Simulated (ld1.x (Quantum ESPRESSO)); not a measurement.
# LDA (PZ) PAW dataset for tungsten, non-relativistic all-electron reference.

```json
{
  "Element": "tungsten",
  "Generator": "ld1.x (Quantum ESPRESSO) 7.5",
  "Type": "PAW",
  "Functional": "LDA (PZ)",
  "Relativity": "non-relativistic",
  "Frozen core": "[Xe]",
  "Valence charge": "20",
  "Reference configuration": "4f14 5d4 6s2 6p0",
  "Partial waves": "6s (bound): rcut 2.45, rcutus 2.80 bohr; 6s channel at 0.05 Ry: rcut 2.45, rcutus 2.80 bohr; 6p (bound, empty): rcut 3.30, rcutus 4.50 bohr; 6p channel at 0.8 Ry: rcut 3.30, rcutus 4.50 bohr; 5d (bound): rcut 1.60, rcutus 2.15 bohr; 5d channel at 0.65 Ry: rcut 1.60, rcutus 2.15 bohr; 4f (bound): rcut 0.80, rcutus 0.85 bohr; 4f channel at -2.8 Ry: rcut 0.80, rcutus 0.85 bohr",
  "Local potential": "all-electron potential smoothed inside 1.40 bohr (lloc = -1)",
  "Core correction": "a·sin(br)/r model core inside 0.90 bohr",
  "Augmentation charge": "BESSEL, radius 0.60 bohr"
}
```

What the tests gave:

```
Ghost test                                : ghost states, extra bound levels that the all-electron valence spectrum of the same l lacks: s at -287.9 eV, d at -91.5 eV (p not tested); a true bound ghost makes a file unfit for plane-wave use (spherical-Bessel basis up to 400 Ry, 20 bohr box)
Configuration tests                       : test run stopped at test 5 of 9 (negative rho)
Lowest eigenvalue of the overlap operator : -0.09 (p channel); it is negative, so in a basis up to 400 Ry S is not positive definite and the file is unfit for use
```

Note: ghost states, extra bound levels that the all-electron valence spectrum of the same l lacks: s at -287.9 eV, d at -91.5 eV (p not tested). A true bound ghost makes a file unfit for plane-wave use. Its overlap operator is not positive definite in a basis up to 400 Ry (lowest eigenvalue p -0.09), so the file is unfit for use: the generalised eigenproblem breaks down once the basis is large enough, and its test numbers describe a broken file.

Generation and tests took about 1.6 s on one core of a shared server CPU.
